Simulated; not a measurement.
Ideal-gas functions of `[F][GeH2][SiH3]` at 298.15 K and 1 bar, from a frequency run at PBE0-D4/def2-TZVP.

Molar mass 124.73 g/mol, point group Cs (symmetry number 1), electronic degeneracy 1, moments of inertia 47.543, 170.986, 206.145 u Å². Harmonic wavenumbers (cm⁻¹, unscaled): 85, 133, 346, 354, 502, 565, 670, 678, 771, 844, 890, 933, 937, 2143, 2151, 2223, 2240, 2247.

Use S(trans) = R[1.5 ln M + 2.5 ln T − 1.1517]; rotational temperatures θ = 24.2544 K / I; S(rot) = R[ln(√π/σ · √(T³/θAθBθC)) + 1.5]; for each mode x = 1.438777 ν̃/T, S = R[x/(eˣ − 1) − ln(1 − e⁻ˣ)] and H = RT x/(eˣ − 1); 1 cm⁻¹ = 0.0119627 kJ/mol; R = 8.31446 J/(mol·K).

Question: By hand: the entropy, in J/(mol·K).

Answer: Translation 169.0. Rotation: θ = 0.5102, 0.1419, 0.1177 K, giving 108.1. Vibration, mode by mode: 15.78, 12.14, 4.96, 4.80, 2.73, 2.15, 1.44, 1.39, 0.97, 0.73, 0.61, 0.51, 0.50, 0.00, 0.00, 0.00, 0.00, 0.00, in all 48.7. Electronic 0.0. Sum 325.8 J/(mol·K).

Question: By hand: H − E and G − E in kJ/mol, counted from the electronic energy.

Answer: Zero-point energy ½ × 18712 × 0.0119627 = 111.9; thermal vibration 8.2; translation, rotation and pV give 4 RT = 9.9. H − E = 130.0 kJ/mol, and G − E = 130.0 − 298.15 × 325.8/1000 = 32.9 kJ/mol.

Vibration gives 15 % of the entropy, 27.9 J/(mol·K) of it from the modes under 150 cm⁻¹: soft modes count most, and the harmonic formula is weakest for them.

Wall-clock times of runs on this molecule (8 atoms): PBE0-D4/def2-TZVP relaxation, 20 s; PBE0-D4/def2-TZVP vibrational analysis, 82 s. They ran on 2 threads of AMD EPYC 7R13. The hosts were shared, and the program was a development build.
